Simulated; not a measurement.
Ionisation ladder of platinum, from Pt LXVII to Pt LXXVIII. Each ion is in the ground configuration listed by NIST, and IE = E(next ion) - E(this ion), with E = 0 for the bare nucleus. All-electron calculation, scalar-relativistic Kohn-Sham, PBEsol, spin-polarised, spherical densities, finite nucleus; open shells are filled with parallel spins first (spin-orbit coupling, left out, can overturn this in heavy ions); Fermi nuclear charge, rms radius 5.427 fm. Program: a radial shooting solver on a logarithmic mesh with Libxc functionals.

species     configuration  E (hartree)  IE, Delta-SCF (eV)  -e(HOMO) (eV)     HOMO  IE, NIST (eV)    kind  error (eV)
Pt LXVII         [Ne] 3s2  -13017.1813              7980.5         7924.8       3s           7960  theory       +20.5
Pt LXVIII        [Ne] 3s1  -12723.9029              8122.8         8066.4    3s up           8100  theory       +22.8
Pt LXIX              [Ne]  -12425.3966             18058.1        17890.5       2p          17540  theory      +518.1
Pt LXX       [He] 2s2 2p5  -11761.7736             18408.7        18242.3  2p down          17890  theory      +518.7
Pt LXXI      [He] 2s2 2p4  -11085.2678             18752.4        18590.1  2p down          18280  theory      +472.4
Pt LXXII     [He] 2s2 2p3  -10396.1315             19219.1        19044.9    2p up          18630  theory      +589.1
Pt LXXIII    [He] 2s2 2p2   -9689.8412             19579.6        19406.6    2p up          20840  theory     -1260.4
Pt LXXIV     [He] 2s2 2p1   -8970.3040             19932.9        19764.1    2p up          21280  theory     -1347.1
Pt LXXV          [He] 2s2   -8237.7833               21892          21758       2s          21840  theory       +51.9
Pt LXXVI         [He] 2s1   -7433.2719               22250          22114    2s up        22205.7  theory       +44.2
Pt LXXVII            [He]   -6615.6046               89250          88699       1s        88955.1  theory      +294.4
Pt LXXVIII            1s1   -3335.7454               90770          90215    1s up        90659.8  theory      +110.4

Reference values: NIST Atomic Spectra Database (exp. = measured, semi-emp. = semi-empirical, theory = theoretical value adopted there). The ionisation energy per charge of the ion left behind rises most, in proportion, at Pt LXXVII ([He]), from 292.76 to 1159.1 eV. Open shells are spherical and high-spin; term and fine-structure splittings are not resolved. Spin-orbit splitting is averaged out at the scalar-relativistic level.

Cost: 12 timed runs behind this took 0.04 to 0.14 s of wall time each (median 0.1 s), on one thread (processor not recorded).
